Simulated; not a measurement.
## What each rung costs, and what it gives

The pair of Li⁺ (SMILES [Li+], atom 1) and CH₃NO (SMILES NC=O, atoms 2–7), both closed shells, in one local arrangement (a lower one may exist), relaxed at PBE0-D4/def2-TZVP:

```
7
angstrom
Li -0.2817 -0.0052 -2.8973
N 0.3885 0.3188 0.9744
C -0.2791 -0.3041 0.0298
O -0.1634 -0.0548 -1.1762
H 1.0449 1.0510 0.7450
H 0.2570 0.0766 1.9433
H -0.9664 -1.0822 0.3813
```

Interaction energies are counterpoise-corrected; the time is that of the whole pair.

Computed with an electronic-structure code (basis: as named in each row); correlated methods freeze the cores. The outer core shell of Li, Na, Mg and K is correlated. B3LYP uses VWN-RPA correlation. Extrapolation: Hartree–Fock as exp(−7.88 √X), correlation as X^−2.97.

Times are rough, for one single point on 2 threads of a shared host (Arm Neoverse V1).

The estimate by CCSD(T) at an estimated basis limit (MP2 extrapolated from triple and quadruple zeta, plus CCSD(T) − MP2 in triple zeta) is -51.29 kcal/mol.

| method | basis | time (s) | interaction energy (kcal/mol) | method less estimate |
| --- | --- | --- | --- | --- |
| HF | STO-3G | under 1 | -65.15 | -13.86 |
| PBE-D4 | STO-3G | under 1 | -67.42 | -16.12 |
| SPW92 | def2-SVP | under 1 | -55.62 | -4.33 |
| PBE0-D4 | def2-SVP | under 1 | -54.70 | -3.41 |
| B3LYP-D4 | 6-31G | under 1 | -57.47 | -6.18 |
| PBE-D4 | def2-SVP | under 1 | -53.42 | -2.13 |
| CCSD(T) | def2-SVP | 1 | -51.50 | -0.21 |
| PBE-D4 | def2-TZVPPD | 2 | -51.57 | -0.28 |
| revPBE-D4 | def2-TZVPPD | 2 | -50.38 | 0.91 |
| BLYP-D4 | def2-TZVPPD | 2 | -52.42 | -1.13 |
| PBE0-D4 | def2-TZVPPD | 2 | -52.99 | -1.69 |
| HSE06-D4 | def2-TZVPPD | 3 | -52.95 | -1.66 |
| B3LYP-D4 | def2-TZVPPD | 3 | -53.82 | -2.52 |
| wB97M-V | def2-SVP | 4 | -54.50 | -3.20 |
| r2SCAN-D4 | def2-TZVPPD | 4 | -50.60 | 0.69 |
| B2PLYP | def2-TZVPPD | 5 | -52.32 | -1.02 |
| wB97X-V | def2-TZVPPD | 8 | -52.41 | -1.12 |
| wB97M-V | def2-TZVPPD | 8 | -52.48 | -1.19 |
| B97M-V | def2-TZVPPD | 8 | -51.15 | 0.14 |
| MP2 | def2-QZVPPD | 11 | -50.29 | 1.00 |
| CCSD(T) | def2-TZVPPD | 39 | -50.17 | 1.13 |

The T1 diagnostic stays at or below 0.018.
